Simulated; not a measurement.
Series Mo(CH)X3: PBE0-D4/def2-SVP single points on relaxed structures, gas phase. Core potentials for Mo, no spin–orbit coupling. Binding counts from free atoms in the multiplicity of their measured ground term, without zero-point energy. Names give formal oxidation states. The structures are stationary points that may keep the symmetry of their start. Remarks come from the PBE and PBE0 runs and from stability tests at other levels; not every state was tested.

| species | atoms | state | geometry | HOMO (eV) | LUMO (eV) | gap (eV) | binding per atom (eV) | point group (within 0.1 Å) | remarks |
| --- | --- | --- | --- | --- | --- | --- | --- | --- | --- |
| Mo(CH)Cl3 (CHCl3Mo) | 6 | singlet | PBE0-D4/def2-SVP | -8.11 | -3.41 | 4.70 | 3.55 | C3v | restricted SCF unstable in HF |
| Mo(CH)(OH)3 (CH4MoO3) | 9 | singlet | r2SCAN-D4/def2-SVP | -7.35 | -0.90 | 6.45 | 4.02 | C3v | restricted SCF unstable in HF |
| Mo(CH)(OtBu)3 (C13H28MoO3) | 45 | singlet | PBE-D4/def2-SVP | -6.76 | -0.67 | 6.09 | 4.28 | – | restricted SCF unstable in HF |

The gap (eV) runs from 4.70 (Mo(CH)Cl3) to 6.45 (Mo(CH)(OH)3).

Run times: 9 of the runs behind this (inputs of 6 to 45 atoms) needed 1.1 to 40 s of wall time each (median 10 s), on 2 to 4 threads of AMD EPYC 7R13 or Arm Neoverse V2, plus one NVIDIA H100 GPU for 3 of the runs. The hosts and some GPUs were shared, so the times are rough. The program was a development build.
